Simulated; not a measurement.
One change: `C[O][GaH][Br]` becomes `COBBr`.

PBE0-D4/def2-TZVP geometries, multiplicity 1. Each molecule was computed in one conformer, which needn't be the lowest.

Scalar relativity is left out up to krypton. Spin–orbit coupling is left out; it splits and shifts lone-pair levels of the heavy atoms by tenths of an eV.

```json
{"property": "HOMO energy (PBE/def2-TZVPP) / eV", "`C[O][GaH][Br]`": "-6.71"}
{"property": "size of the dipole moment (PBE/def2-TZVPP) / D", "`C[O][GaH][Br]`": "0.69"}
{"property": "ideal-gas entropy at 298 K and 1 bar (rigid rotor, harmonic PBE0-D4/def2-TZVP) / J/(mol·K)", "`C[O][GaH][Br]`": "353"}
{"property": "size of the dipole moment (B3LYP/def2-TZVPP) / D", "`C[O][GaH][Br]`": "0.64"}
{"property": "HOMO energy (PBE0/def2-TZVPP) / eV", "`C[O][GaH][Br]`": "-8.16"}
{"property": "LUMO energy (PBE0/def2-TZVPP) / eV", "`C[O][GaH][Br]`": "-1.20"}
```

(1) Give the same properties after the change, and the shifts. (Best estimate.)

## Answers

(1) The calculation gave: 
```
                                                                                  property  `COBBr`  shift
                                                         HOMO energy (PBE/def2-TZVPP) / eV    -6.85  -0.14
                                            size of the dipole moment (PBE/def2-TZVPP) / D     2.76   2.07
ideal-gas entropy at 298 K and 1 bar (rigid rotor, harmonic PBE0-D4/def2-TZVP) / J/(mol·K)      315    -38
                                          size of the dipole moment (B3LYP/def2-TZVPP) / D     2.88   2.24
                                                        HOMO energy (PBE0/def2-TZVPP) / eV    -8.15   0.01
                                                        LUMO energy (PBE0/def2-TZVPP) / eV    -0.48   0.72
```

Dipoles are sizes alone; their direction can turn.

Positive LUMOs are unbound, so they and the gaps depend on the basis.

B3LYP here is the variant with VWN-RPA as its local correlation; programs differ in this.

Wall times of runs on species here (8 atoms): PBE0-D4/def2-TZVPP single point (2 runs), 1.4 to 3 s each; PBE0-D4/def2-TZVP relaxation (2 runs), 11 to 41 s each; PBE0-D4/def2-TZVP vibrational analysis (2 runs), 51 s to 2 min each. They ran on 2 to 4 threads of Arm Neoverse V2 (where recorded). Some hosts were shared, and the program was a development build.
